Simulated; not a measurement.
Atom: gold atom, Au (charge 0, doublet).

Wanted: electron affinity (to the singlet state of charge -1; a negative value means that the extra electron is unbound and the number depends on the basis; each state is the SCF solution reached for its spin; for the singlet T1 is 0.031), in eV. Cores are frozen in the correlated levels unless marked. Open shells are spin-unrestricted. Spin-orbit coupling is left out. The frozen core is the preceding noble-gas configuration, with the filled d and f shells of earlier blocks. In def2 rows, elements after Kr have scalar-relativistic effective core potentials. Anions need diffuse functions: def2-D sets add few. 

| level | program | electron affinity (eV) |
|---|---|---|
| SVWN5/def2-TZVPD | unnamed code | 2.48 |
| BHLYP/def2-TZVPD | unnamed code | 1.65 |
| CAM-B3LYP/def2-TZVPD | unnamed code | 1.90 |
| wB97X/def2-TZVPD | unnamed code | 1.86 |
| CCSD/def2-QZVPPD | unnamed code | (withheld) |

**Question.** Fill in the missing entries.

**Answer.** 
- CCSD/def2-QZVPPD, electron affinity (eV): 1.93

The program is an electronic-structure code.
